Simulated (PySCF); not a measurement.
Sb(Cl)2(Me) (CH3Cl2Sb), SMILES [CH3][Sb]([Cl])[Cl].

Coordinates come from a B3LYP-D3(BJ)/def2-SVP optimisation. The geometry has at least one imaginary mode, so it is a saddle point at that level. The structure was generated by enumeration; whether it is a known compound was not checked. The def2 effective core potentials stand for the cores of Sb; spin–orbit coupling is left out.

Two levels are set side by side: TDDFT-PBE/def2-SVPD (PySCF) and TDDFT-ωB97X/def2-SVPD (PySCF). Vertical, same geometry. The lowest singlet is HOMO→LUMO 97 % with PBE and HOMO→LUMO 96 % with the other functional; states are paired by order. Differences are taken from unrounded values.

```json
[
 {"quantity": "lowest singlet excitation (eV)", "TDDFT-ωB97X": "4.83"},
 {"quantity": "lowest triplet excitation (TDA) (eV)", "TDDFT-ωB97X": "4.08"},
 {"quantity": "first bright state (f over 0.05) (eV)", "TDDFT-ωB97X": "4.83"},
 {"quantity": "its oscillator strength", "TDDFT-ωB97X": "0.05"}
]
```

**Question.** What does TDDFT-PBE give, and how far is it from TDDFT-ωB97X? (An estimate is asked for; the answer gives what the named calculation found.)

**Answer.** 
```json
[
 {"quantity": "lowest singlet excitation (eV)", "TDDFT-PBE": "4.23", "TDDFT-PBE minus TDDFT-ωB97X": "-0.60"},
 {"quantity": "lowest triplet excitation (TDA) (eV)", "TDDFT-PBE": "3.68", "TDDFT-PBE minus TDDFT-ωB97X": "-0.40"},
 {"quantity": "first bright state (f over 0.05) (eV)", "TDDFT-PBE": "5.56", "TDDFT-PBE minus TDDFT-ωB97X": "0.73"},
 {"quantity": "its oscillator strength", "TDDFT-PBE": "0.07", "TDDFT-PBE minus TDDFT-ωB97X": "0.02"}
]
```

Functionals without exact exchange tend to place singlet excitations lower, as here. Differences between two approximate levels are no errors against the true value.

Rough cost on one machine, each run with all the roots and properties that it gave: TDDFT-ωB97X against TDDFT-PBE about 10 times.
